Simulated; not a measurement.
In, 49 electrons, occupied as [Kr] 4d10 5s2 5p1. All-electron calculation, scalar-relativistic Kohn-Sham, MS2 meta-GGA, spin-unpolarised, spherical densities, finite nucleus; meta-GGA in the generalised Kohn-Sham scheme; Fermi nuclear charge, rms radius 4.6156 fm. Program: a radial shooting solver on a logarithmic mesh with Libxc functionals.

Unscreened Slater integrals over Kohn-Sham orbitals (hartree).

F0(5p,5p): 0.24446
F2(5p,5p): 0.12537
F0(5p,5s): 0.28136
G1(5p,5s): 0.16929
F0(5p,4d): 0.31843
F2(5p,4d): 0.070340
G1(5p,4d): 0.025160
G3(5p,4d): 0.020574
F0(5p,4p): 0.32316
F2(5p,4p): 0.051467
G0(5p,4p): 0.0083582
G2(5p,4p): 0.010513
F0(5s,5s): 0.34370
F0(5s,4d): 0.42690
G2(5s,4d): 0.058612
F0(5s,4p): 0.43816
G1(5s,4p): 0.023516
F0(4d,4d): 0.77003
F2(4d,4d): 0.38236
F4(4d,4d): 0.25007
F0(4d,4p): 0.85654
F2(4d,4p): 0.42497
G1(4d,4p): 0.53650
G3(4d,4p): 0.32888
F0(4p,4p): 0.97615
F2(4p,4p): 0.51333

Derived for the open shells (J is the average intra-shell exchange parameter used in DFT+U). 5p: J = F2/5 = 0.02507 hartree.

The calculation behind this took 0.11 s (wall time) on one thread (processor not recorded).
